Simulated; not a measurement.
Isolated molecules relaxed with PBE0-D4/def2-TZVP; ΔE leaves out vibrations. CBS: MP2 limit from def2 TZ/QZ plus the TZ coupled-cluster correction, frozen cores. This one scheme is used for every species. Functionals use def2-TZVPP. HSE06 is defined as in plane-wave codes. One conformer a species, not always the lowest.

Consider the substitution at a C–O bond: `CC[C@H](C)O[C@@H](C)CC` + NH₃ → `CCC(C)N` + `CCC(C)O`.

```csv
species,HSE06 energy (Eh)
`CC[C@H](C)O[C@@H](C)CC`,-390.56941
NH₃,-56.51254
`CCC(C)N`,-213.60913
`CCC(C)O`,-233.47308
```

(1) Work out ΔE.

Largest T1 diagnostic among the species: 0.010.

## Answers

(1) ΔE = (-213.60913) + (-233.47308) − (-390.56941) − (-56.51254) = -0.00026 Eh = -0.2 kcal/mol. CCSD(T)/CBS gives +2.4 kcal/mol.

Leaving LDA and LC-ωPBE aside and taking each functional with its dispersion term where it has one, the values, not all of them listed here, spread over 2.3 kcal/mol, from PBE-QIDH to B97M-V. LDA lies +1.7 kcal/mol from PBE without D4. From BLYP to BHLYP (50 % exact exchange), in def2-TZVPP and without D4, ΔE moves by +0.7 kcal/mol.

Wall times of runs on species here: PBE0-D4/def2-TZVP vibrational analysis (3 runs), 7.5 s to 4 min each. They ran on 2 to 4 threads of various AMD EPYC and Intel Xeon processors. Shared hosts; development build.
